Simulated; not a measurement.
`CBO[SiH](N)F` + `N[SiH2]N` → `N[SiH2]N[SiH](N)F` + `CBO`  (ligand exchange at the Si–O bond)

Program: an electronic-structure code. Geometries: PBE0-D4/def2-TZVP. ΔE: electronic, gas phase. CBS: MP2 limit from def2 TZ/QZ plus the TZ coupled-cluster correction, frozen cores. This one scheme is used for every species. Functionals use def2-TZVPP. B3LYP here is the variant with VWN-RPA as its local correlation; programs differ in this. Each species was taken in one conformer, which may not be the lowest.

```
             level  ΔE (kcal/mol)
               PBE            5.0
              PBE0            5.6
             B3LYP            7.7
     HF/def2-TZVPP           10.6
CCSD(T)/def2-TZVPP            5.5
SCS-MP2/def2-QZVPP            6.7
      HF/CBS(def2)           11.1
     MP2/CBS(def2)            5.7
```

What does CCSD(T)/CBS give? (Best estimate.)

The program gave: +5.9 kcal/mol. The listed levels differ from it by -0.9, -0.3, 1.8, 4.7, -0.4, 0.8, 5.2, -0.2 kcal/mol.

Largest T1 diagnostic among the species: 0.012.

In def2-TZVPP, CCSD(T) changes the Hartree–Fock value by −5.0 kcal/mol (the triples alone add −0.8 kcal/mol) and MP2 changes it by −5.2 kcal/mol. The D4 term adds −2.1 kcal/mol with B3LYP and −1.1 kcal/mol with PBE0; it sums over pairs of atoms, weighted by their polarisabilities, and B3LYP, whose exchange is more repulsive, gets the larger term.

CCSD(T)/CBS has its own doubt, a few kJ/mol and more with outer-core shells, so smaller differences from it don't rank the levels.

Wall times of runs on species here (8 to 14 atoms): PBE0-D4/def2-TZVPP single point (4 runs), 1.2 to 2.8 s each on 2 threads, plus one NVIDIA H100 GPU for 2 of the runs; PBE0-D4/def2-TZVP vibrational analysis (2 runs), 39 to 53 s each on 2 threads. The processor was AMD EPYC 7R13 (where recorded). Some hosts and some GPUs were shared, so the times are rough. The program was a development build.
